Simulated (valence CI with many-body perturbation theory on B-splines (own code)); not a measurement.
# E1 transitions of Mt101+

Calculated by configuration interaction combined with many-body perturbation theory (CI+MBPT): six valence electrons over a frozen Dirac-Fock core [He], a basis of 9 s, 9 p, 8 d, 6 f, 3 g, 1 h functions for each j, with the one-electron correlation potential Σ1 (screened to all orders), the two-electron term Σ2, the three-electron term Σ3, Breit, model QED; selected single and double excitations, second order for the rest, scaled by the run's own slope (own B-spline code, finite nucleus).

No measured spectrum was set against this ion. As an estimate, large intervals hold to a few tenths of a per cent, small ones and those within an open d or f shell to about a per cent. Among the levels kept, up to 4300 cm⁻¹ of a level comes from second order outside the variational space, and about a tenth of that is noise between levels of different J, which matters for small intervals.

Lines 101 to 150 of 264 in falling wavelength, among levels below 28740 eV, chosen from the strongest by gf and those to the six lowest levels. Wavelengths and rates use the calculated energies. Electric multipoles are in the length gauge with retardation, E1 and E2 with the static RPA response of the core. Weak lines are less certain than strong ones. Lines between different terms over intervals too small for the method are left out, as are lines whose strength nearly cancels. The highest levels of a list are the least certain.

Levels are named by their leading jj configuration (3d3/2^4 stands for four electrons in 3d with j = 3/2), which in mixed levels can hold well under half, so a name can repeat and another be missing. Letters in brackets count levels of one name in rising energy.

| λ vac (nm) | Upper | Lower | A (s⁻¹) | log gf | Branch % |
| --- | --- | --- | --- | --- | --- |
| 0.1594 | (2s^2 2p1/2^2 2p3/2 3p1/2) J=1 | (2s 2p1/2^2 2p3/2^3) J=1 | 8.65e+09 | -5.00 | 0.1 |
| 0.1563 | (2s^2 2p1/2^2 2p3/2 3p1/2) J=2 | (2s 2p1/2^2 2p3/2^3) J=2 | 4.08e+08 | -6.13 | 0.0 |
| 0.1563 | (2s^2 2p1/2^2 2p3/2 3p1/2) J=1 | (2s 2p1/2^2 2p3/2^3) J=2 | 2.13e+10 | -4.63 | 0.1 |
| 0.1471 | (2s^2 2p1/2^2 2p3/2 3s) J=2 | (2s^2 2p1/2 2p3/2^3) J=2 | 2.09e+09 | -5.47 | 0.0 |
| 0.1466 | (2s^2 2p1/2^2 2p3/2 3s) J=1 | (2s^2 2p1/2 2p3/2^3) J=1 | 4.67e+09 | -5.35 | 0.0 |
| 0.1414 | (2s^2 2p3/2^4) J=0 | (2s 2p1/2^2 2p3/2^3) J=1 | 8.57e+12 | -2.59 | 37.1 |
| 0.1383 | (2s^2 2p1/2^2 2p3/2 4s) J=2 | (2s^2 2p1/2^2 2p3/2 3p1/2) J=1 | 5.67e+13 | -1.09 | 6.2 |
| 0.1382 | (2s^2 2p1/2^2 2p3/2 4s) J=2 | (2s^2 2p1/2^2 2p3/2 3p1/2) J=2 | 6.09e+13 | -1.06 | 6.7 |
| 0.1382 | (2s^2 2p1/2^2 2p3/2 4s) J=1 | (2s^2 2p1/2^2 2p3/2 3p1/2) J=2 | 9.75e+13 | -1.08 | 7.3 |
| 0.1339 | (2s^2 2p1/2^2 2p3/2 4p1/2) J=1 | (2s^2 2p1/2^2 2p3/2 3s) J=1 | 9.53e+13 | -1.11 | 12.9 |
| 0.1339 | (2s^2 2p1/2^2 2p3/2 4p1/2) J=2 | (2s^2 2p1/2^2 2p3/2 3s) J=1 | 2.68e+14 | -0.44 | 36.6 |
| 0.1337 | (2s^2 2p1/2^2 2p3/2 4p1/2) J=1 | (2s^2 2p1/2^2 2p3/2 3s) J=2 | 4.56e+14 | -0.44 | 61.8 |
| 0.1336 | (2s^2 2p1/2^2 2p3/2 4p1/2) J=2 | (2s^2 2p1/2^2 2p3/2 3s) J=2 | 2.77e+14 | -0.43 | 37.8 |
| 0.1220 | (2s 2p1/2^2 2p3/2^2 3s) J=3 | (2s^2 2p1/2^2 2p3/2 3s) J=2 | 2.24e+14 | -0.46 | 41.9 |
| 0.1219 | (2s 2p1/2^2 2p3/2^2 3p1/2) J=3 | (2s^2 2p1/2^2 2p3/2 3p1/2) J=2 | 2.38e+14 | -0.43 | 7.0 |
| 0.1219 | (2s 2p1/2^2 2p3/2^2 3p1/2) J=2 [a] | (2s^2 2p1/2^2 2p3/2 3p1/2) J=1 | 1.89e+14 | -0.68 | 12.6 |
| 0.1215 | (2s 2p1/2^2 2p3/2^2 3s) J=2 [a] | (2s^2 2p1/2^2 2p3/2 3s) J=1 | 1.01e+14 | -0.95 | 4.9 |
| 0.1213 | (2s 2p1/2^2 2p3/2^2 3s) J=2 [a] | (2s^2 2p1/2^2 2p3/2 3s) J=2 | 1.50e+14 | -0.78 | 7.2 |
| 0.1208 | (2s^2 2p1/2^2 2p3/2 4d3/2) J=2 | (2s^2 2p1/2^2 2p3/2 3p1/2) J=1 | 2.41e+14 | -0.58 | 21.1 |
| 0.1208 | (2s 2p1/2^2 2p3/2^3) J=2 | (2s^2 2p1/2^2 2p3/2^2) J=2 | 6.58e+14 | -0.14 | 100.0 |
| 0.1208 | (2s^2 2p1/2^2 2p3/2 4d3/2) J=2 | (2s^2 2p1/2^2 2p3/2 3p1/2) J=2 | 3.15e+14 | -0.46 | 27.6 |
| 0.1207 | (2s^2 2p1/2^2 2p3/2 4d3/2) J=1 | (2s^2 2p1/2^2 2p3/2 3p1/2) J=1 | 4.83e+14 | -0.50 | 29.1 |
| 0.1207 | (2s^2 2p1/2^2 2p3/2 4d3/2) J=3 | (2s^2 2p1/2^2 2p3/2 3p1/2) J=2 | 4.04e+14 | -0.21 | 62.7 |
| 0.1207 | (2s^2 2p1/2^2 2p3/2 4d3/2) J=1 | (2s^2 2p1/2^2 2p3/2 3p1/2) J=2 | 7.83e+13 | -1.29 | 4.7 |
| 0.1206 | (2s^2 2p1/2^2 2p3/2 4d3/2) J=0 | (2s^2 2p1/2^2 2p3/2 3p1/2) J=1 | 5.03e+14 | -0.96 | 74.5 |
| 0.1203 | (2s 2p1/2^2 2p3/2^3) J=1 | (2s^2 2p1/2^2 2p3/2^2) J=0 | 4.33e+14 | -0.55 | 27.4 |
| 0.1202 | (2s 2p1/2 2p3/2^4) J=0 | (2s^2 2p1/2 2p3/2^3) J=1 | 1.32e+15 | -0.54 | 99.5 |
| 0.1199 | (2p1/2^2 2p3/2^4) J=0 | (2s 2p1/2^2 2p3/2^3) J=1 | 2.65e+15 | -0.24 | 100.0 |
| 0.1199 | (2s 2p1/2^2 2p3/2^2 3s) J=1 [a] | (2s^2 2p1/2^2 2p3/2 3s) J=1 | 4.26e+14 | -0.56 | 24.4 |
| 0.1198 | (2s 2p1/2 2p3/2^4) J=1 | (2s^2 2p1/2 2p3/2^3) J=2 | 1.13e+15 | -0.14 | 83.2 |
| 0.1197 | (2s 2p1/2 2p3/2^4) J=1 | (2s^2 2p1/2 2p3/2^3) J=1 | 2.20e+14 | -0.85 | 16.2 |
| 0.1197 | (2s 2p1/2^2 2p3/2^2 3s) J=1 [b] | (2s^2 2p1/2^2 2p3/2 3s) J=1 | 8.60e+14 | -0.26 | 29.5 |
| 0.1197 | (2s 2p1/2^2 2p3/2^2 3s) J=1 [a] | (2s^2 2p1/2^2 2p3/2 3s) J=2 | 3.88e+14 | -0.60 | 22.2 |
| 0.1196 | (2s 2p1/2^2 2p3/2^2 3p1/2) J=1 [a] | (2s^2 2p1/2^2 2p3/2 3p1/2) J=2 | 6.02e+14 | -0.41 | 16.5 |
| 0.1196 | (2s 2p1/2^2 2p3/2^2 3p1/2) J=1 [b] | (2s^2 2p1/2^2 2p3/2 3p1/2) J=1 | 1.06e+15 | -0.17 | 25.2 |
| 0.1196 | (2s 2p1/2^2 2p3/2^2 3p1/2) J=2 [b] | (2s^2 2p1/2^2 2p3/2 3p1/2) J=1 | 1.10e+14 | -0.93 | 3.8 |
| 0.1196 | (2s 2p1/2^2 2p3/2^2 3p1/2) J=0 | (2s^2 2p1/2^2 2p3/2 3p1/2) J=1 | 6.09e+14 | -0.88 | 97.1 |
| 0.1196 | (2s 2p1/2^2 2p3/2^2 3p1/2) J=1 [b] | (2s^2 2p1/2^2 2p3/2 3p1/2) J=2 | 1.89e+14 | -0.92 | 4.5 |
| 0.1196 | (2s 2p1/2^2 2p3/2^2 3p1/2) J=2 [b] | (2s^2 2p1/2^2 2p3/2 3p1/2) J=2 | 1.11e+15 | 0.08 | 37.9 |
| 0.1195 | (2s 2p1/2^2 2p3/2^2 3s) J=1 [b] | (2s^2 2p1/2^2 2p3/2 3s) J=2 | 3.99e+14 | -0.59 | 13.7 |
| 0.1194 | (2s 2p1/2^2 2p3/2^2 3s) J=2 [b] | (2s^2 2p1/2^2 2p3/2 3s) J=1 | 1.55e+14 | -0.78 | 10.6 |
| 0.1192 | (2s 2p1/2^2 2p3/2^2 3s) J=2 [b] | (2s^2 2p1/2^2 2p3/2 3s) J=2 | 9.93e+14 | 0.02 | 68.2 |
| 0.1190 | (2s^2 2p1/2^2 2p3/2 4p3/2) J=3 | (2s^2 2p1/2^2 2p3/2 3s) J=2 | 8.35e+13 | -0.91 | 44.3 |
| 0.1190 | (2s^2 2p1/2^2 2p3/2 4p3/2) J=2 | (2s^2 2p1/2^2 2p3/2 3s) J=1 | 1.08e+14 | -0.94 | 30.2 |
| 0.1190 | (2s 2p1/2^2 2p3/2^3) J=1 | (2s^2 2p1/2^2 2p3/2^2) J=2 | 1.15e+15 | -0.14 | 72.6 |
| 0.1188 | (2s^2 2p1/2^2 2p3/2 4p3/2) J=2 | (2s^2 2p1/2^2 2p3/2 3s) J=2 | 1.23e+14 | -0.89 | 34.4 |
| 0.1187 | (2s^2 2p1/2^2 2p3/2 4p3/2) J=0 | (2s^2 2p1/2^2 2p3/2 3s) J=1 | 6.03e+14 | -0.90 | 56.2 |
| 0.1177 | (2s^2 2p1/2^2 2p3/2 3p3/2) J=1 | (2s 2p1/2^2 2p3/2^3) J=1 | 3.81e+09 | -5.62 | 0.0 |
| 0.1166 | (2s^2 2p1/2^2 2p3/2 3p3/2) J=0 | (2s 2p1/2^2 2p3/2^3) J=1 | 2.88e+11 | -4.23 | 0.2 |
| 0.1160 | (2s^2 2p1/2^2 2p3/2 3p3/2) J=3 | (2s 2p1/2^2 2p3/2^3) J=2 | 3.36e+10 | -4.32 | 0.0 |

Time and hardware: the calculation behind this took 5 min on one thread of Intel Xeon at 2.3 GHz. The host was shared, so the time is rough.
